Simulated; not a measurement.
Reactions of `C[SiH](O)O[SiH](O)O`.

Computed with an electronic-structure code on PBE0-D4/def2-TZVP structures; ΔE is electronic, products minus reactants. CCSD(T)/CBS is the MP2 limit (def2-TZVPP, def2-QZVPP) plus CCSD(T) − MP2 in def2-TZVPP, frozen cores. This one scheme is used for every species, atoms too. Functionals use def2-TZVPP. Open shells (•) are unrestricted, without spin–orbit coupling. Spin–orbit coupling would lower the free atoms: a little for C, O, Si. For Br outer-core shells are correlated without core-valence functions, so the limit isn't a true one: a few kJ/mol of doubt a bond, and 10 to 20 or more in all where bonds break to atoms. Scalar relativity is left out up to krypton. Each species was taken in one conformer, which may not be the lowest.

```csv
reaction,r2SCAN-D4 (kJ/mol),PBE0-D4 (kJ/mol),ωB97X-V (kJ/mol),HF/CBS(def2) (kJ/mol),CCSD(T)/CBS(def2) (kJ/mol)
`C[SiH](O)O[SiH](O)O` → C• + 8 H• + 4 O• + 2 Si•,6028,5950,6033,4400,6058
`C[SiH](O)O[SiH](O)O` + HBr → `C[SiH](O)Br` + `O[SiH](O)O`,28,22,29,36,28
`C[SiH](O)O[SiH](O)O` + H₂ → `C[SiH2]O` + `O[SiH](O)O`,126,116,120,112,123
`C[SiH](O)O[SiH](O)O` + `N[SiH](O)Cl` → `O[SiH](O)N[SiH](O)Cl` + `C[SiH](O)O`,57,52,57,73,57
`C[SiH](O)O[SiH](O)O` + HCl → `O[SiH](O)O[SiH](O)Cl` + CH₄,-111,-108,-108,-118,-108
`C[SiH](O)O[SiH](O)O` + `F[Si]([SiH3])(Cl)Cl` → `O[SiH](O)[Si](F)(Cl)Cl` + `C[SiH](O)O[SiH3]`,61,58,56,50,58
`C[SiH](O)O[SiH](O)O` + CH₃SH → `CS[SiH](O)O` + `C[SiH](O)O`,73,67,76,98,76
`C[SiH](O)O[SiH](O)O` + CH₃OH → `CO[SiH](C)O` + `O[SiH](O)O`,23,24,23,25,24
`C[SiH](O)O[SiH](O)O` + `O[SiH](F)S` → `O[SiH](O)S[SiH](O)F` + `C[SiH](O)O`,58,51,62,92,63
`C[SiH](O)O[SiH](O)O` + `NC[SiH2]N` → `CN[SiH2]CN` + `O[SiH2]O[SiH](O)O`,104,99,95,91,99
```

Largest T1 diagnostic: 0.012, for `O[SiH](O)S[SiH](O)F`.

Wall times of runs on species here (2 to 15 atoms): PBE0-D4/def2-TZVPP single point (24 runs), 0.05 to 16 s each on 2 to 4 threads, plus one NVIDIA H100 GPU for 8 of the runs; PBE0-D4/def2-TZVP vibrational analysis (13 runs), 0.15 s to 2.2 min each on 2 to 4 threads. They ran on various AMD EPYC, Arm Neoverse and Intel Xeon processors (where recorded). Some hosts and some GPUs were shared, so the times are rough. The program was a development build.
